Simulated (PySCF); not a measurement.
Choosing a molecule for a target property.

Species are written as SMILES; each is one conformer at its optimised geometry, gas phase, non-relativistic unless stated; the electronic structure was computed with PySCF and density fitting.

The conformers computed, where there is a choice (atom-mapped SMILES and torsion angles):
- `[CH3:1][O:2][C:3]1=[CH:4][O:5][CH2:6][SiH2:7]1`: C1–O2–C3–C4 0°
- `[SiH3:1][CH2:2][O:3][SiH2:4][SH:5]`: Si1–C2–O3–Si4 -99°, C2–O3–Si4–S5 177°, H–S5–Si4–O3 -3°
- `[F:1][CH2:2][C:3]1=[C:4]([CH2:5][SiH3:6])[CH2:7]1`: F1–C2–C3–C4 -107°, C3–C4–C5–Si6 104°
- `[CH2:1]=[CH:2][O:3][Si@H:4]([CH3:5])[CH:6]=[O:7]`: C1–C2–O3–Si4 2°, C2–O3–Si4–C5 175°, O3–Si4–C6–O7 -158°

**Question.** Wanted: electronic spatial extent ⟨r²⟩ about the centre of nuclear charge below 1030 bohr² (PBE0/def2-SVPD) and lowest singlet excitation below 5.7 eV (TDDFT PBE0/def2-SVPD), at GFN2-xTB geometries. Which candidate meets both?
A. `S[SiH2]OC[SiH3]`
B. `C=CO[Si@H](C)C=O`
C. `COC1=COC[SiH2]1`
D. `FCC1=C(C[SiH3])C1`

**Answer.** C. Computed values:
| species | electronic spatial extent ⟨r²⟩ about the centre of nuclear charge | lowest singlet excitation |
| --- | --- | --- |
| COC1=COC[SiH2]1 | 990 bohr² | 4.92 eV |
| C=CO[Si@H](C)C=O | 1078 bohr² | 3.08 eV |
| S[SiH2]OC[SiH3] | 1290 bohr² | 5.66 eV |
| FCC1=C(C[SiH3])C1 | 1329 bohr² | 5.79 eV |

Cost: 4 timed runs behind this (TDDFT PBE0/def2-SVPD; inputs of 13 to 16 atoms) took 50 to 75 s of wall time each, on one thread of Arm Neoverse N1. The hosts were shared with other jobs, which can slow a run.
